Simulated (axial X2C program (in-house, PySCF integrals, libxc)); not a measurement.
## Which molecule has these constants?

All values come from calculations with an axial X2C code built on PySCF integrals, spin-free (one-electron X2C) or two-component (2c: spin–orbit coupling with atomic mean-field Coulomb and Gaunt terms, which also bring small scalar terms), in Dyall basis sets with cores contracted in-house; open shells are unrestricted.

A two-component CCSD(T) calculation in a Dyall 3-zeta basis gave Re = 2.084 Å, ωe = 736.2 cm⁻¹, De = 3.26 eV, Ω = 0.

Question: Which molecule is it?
A. BeI⁺
B. BeAt⁺
C. BeF⁺
D. BeCl⁺
E. BeBr⁺

Answer: A. The others have BeF⁺ 1.323 Å and 1437.9 cm⁻¹ (Ω = 0); BeAt⁺ 2.213 Å and 596.4 cm⁻¹ (Ω = 0); BeBr⁺ 1.872 Å and 862.6 cm⁻¹ (Ω = 0); BeCl⁺ 1.728 Å and 1007.5 cm⁻¹ (Ω = 0).

Frozen shells (counts by l): BeI⁺ I 4s3p2d, Be 1s, 8 electrons correlated; BeF⁺ F 1s, Be 1s, 8 electrons correlated; BeAt⁺ At 5s4p3d1f, Be 1s, 8 electrons correlated; BeBr⁺ Br 3s2p1d, Be 1s, 8 electrons correlated; BeCl⁺ Cl 2s1p, Be 1s, 8 electrons correlated. Coupled cluster in natural virtuals with an MP2 remainder. Where the outer core of a metal is frozen, bonds come out longer and ionisation energies lower.

Each entry is the lowest single determinant of a limited PBE0 search at one distance. De goes to single-determinant-based atoms at the same level (for ions the charge split of lowest energy) and is withheld (n/a) where an atom does not fit its ground term or J level. Main or longest-lived isotopes.

Cost: 5 timed runs behind this (inputs of 2 atoms) needed 12 to 26 s of wall time each (median 13 s), on one thread of Arm Neoverse V1 or Intel Xeon Platinum 8488C (Sapphire Rapids). The hosts were shared, so the times are rough.
